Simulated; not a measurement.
A nudged elastic band was laid between two geometries of BFH2O2 + H2 (8 atoms, charge 0, multiplicity 1).

Theory: RKS B3LYP-D4/6-31G* in the program.

```json
{"movable images": "9", "climbing image": "yes", "spring": "5.0 eV/Å²", "optimiser": "quadratic models (default)", "start path": "through a guess of the saddle point", "force threshold": "0.05 eV/Å", "iteration limit": "58", "end points": "relaxed"}
```

Initial state:

```xyz
8
Properties=species:S:1:pos:R:3
B -0.165 -0.686 -0.129
O 0.027 -0.379 1.192
H -0.812 -0.243 1.656
O 0.885 -0.914 -0.957
H 1.726 -0.825 -0.487
F -1.401 -0.771 -0.633
H 0.253 2.944 1.414
H 0.297 2.203 1.364
```

Final state:

```xyz
8
Properties=species:S:1:pos:R:3
B 0.126 0.372 -0.470
O 0.046 0.168 2.101
H -0.862 -0.098 1.892
O 1.279 -0.238 -0.817
H 1.186 -1.204 -0.839
F -1.019 -0.337 -0.371
H 0.086 1.559 -0.404
H -0.030 1.107 2.328
```

**Question.** What changes between the two ends?

**Answer.** Bonds broken: B1–O2, H7–H8. Bonds formed: B1–H7, O2–H8. BFH2O2 + H2 becomes BFH2O + H2O.

**Question.** What energy profile does the band end with?

**Answer.** It converged. The highest image is number 6 of 0 to 10, 236.1 kJ/mol above the first end and 129.3 kJ/mol above the last; the last end lies 106.8 kJ/mol above the first. The profile has 2 maxima (images 6, 9) with wells between them (image 7): this band takes more than one step, which may be the mechanism or a detour left from its start path. Neighbouring images differ by up to 1.5 eV, so the band resolves the path poorly. A vibrational analysis at the climbing image gives one clearly imaginary mode, 1508i cm⁻¹: a first-order saddle point. The orbitals stay closed-shell, which can raise the energy where a bond breaks towards radicals; this wasn't checked here.

| image | path coordinate (Å) | energy (kJ/mol) | B1–O2 (Å) | H7–H8 (Å) | B1–H7 (Å) |
| --- | --- | --- | --- | --- | --- |
| 0 | 0.00 | 0.0 | 1.37 | 0.74 | 3.97 |
| 1 | 0.54 | 0.3 | 1.37 | 0.74 | 3.68 |
| 2 | 1.08 | 1.2 | 1.37 | 0.74 | 3.31 |
| 3 | 1.63 | 3.7 | 1.37 | 0.74 | 2.81 |
| 4 | 2.17 | 18.8 | 1.37 | 0.74 | 2.35 |
| 5 | 2.71 | 93.9 | 1.41 | 0.77 | 1.85 |
| 6 | 3.25 | 236.1 | 1.60 | 1.06 | 1.41 |
| 7 | 4.37 | 112.0 | 2.22 | 2.22 | 1.20 |
| 8 | 5.50 | 112.5 | 2.75 | 3.61 | 1.20 |
| 9 | 6.62 | 113.5 | 2.92 | 3.85 | 1.19 |
| 10 | 7.74 | 106.8 | 2.58 | 2.77 | 1.19 |

**Question.** What is the geometry of the highest image?

**Answer.** 
```xyz
8
Properties=species:S:1:pos:R:3
B -0.069 0.141 -0.001
O 0.070 -0.097 1.573
H -0.822 -0.248 1.937
O 0.873 -0.504 -0.762
H 1.726 -0.580 -0.314
F -1.360 0.058 -0.385
H 0.226 1.503 0.207
H 0.167 1.055 1.167
```

The band took 31 iterations and roughly 10 core-minutes.

Time of the run: 10 min on 1 thread of Intel(R) Xeon(R) Platinum 8259CL CPU @ 2.50GHz (Skylake/Cascade Lake), on a shared host, peak memory 0.14 GiB.
